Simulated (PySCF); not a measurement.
Gas-phase reaction: SnCl4 + 2 HO2 + Cl2 → SnH2Cl2 + 4 ClO

Computed with PySCF (xtb for GFN2) and rigid-rotor harmonic-oscillator thermochemistry at 1 bar. † marks an energy on the PBE0/def2-TZVP geometry and frequencies; other levels use their own. Open shells (unrestricted): HO2 (multiplicity 2), ClO (multiplicity 2); the rest are closed-shell singlets. GFN2 has no spin-polarisation term. Spin-orbit splitting is ignored; it lowers the true energy and changes the entropy of ClO. Sn: scalar-relativistic def2 core potential, no spin-orbit coupling. SnH2Cl2: computed as isolated molecules; such fragments, hydroxides, amides, oligomers or adducts are transient or little studied in the gas.

GFN2-xTB gives ΔH°(298 K) = 707 kJ.

What do PBE0/def2-TZVP, PBE0/def2-SVP†, M06-2X/def2-TZVP† give?

PBE0/def2-TZVP: 678 kJ; PBE0/def2-SVP†: 770 kJ; M06-2X/def2-TZVP†: 733 kJ. For scale, ΔH°(298 K) is 707 kJ at this level, 700 kJ at ωB97M-V/def2-TZVP†, and runs from 607 to 770 kJ over the 13 levels computed († marks an energy on the PBE0/def2-TZVP geometry).
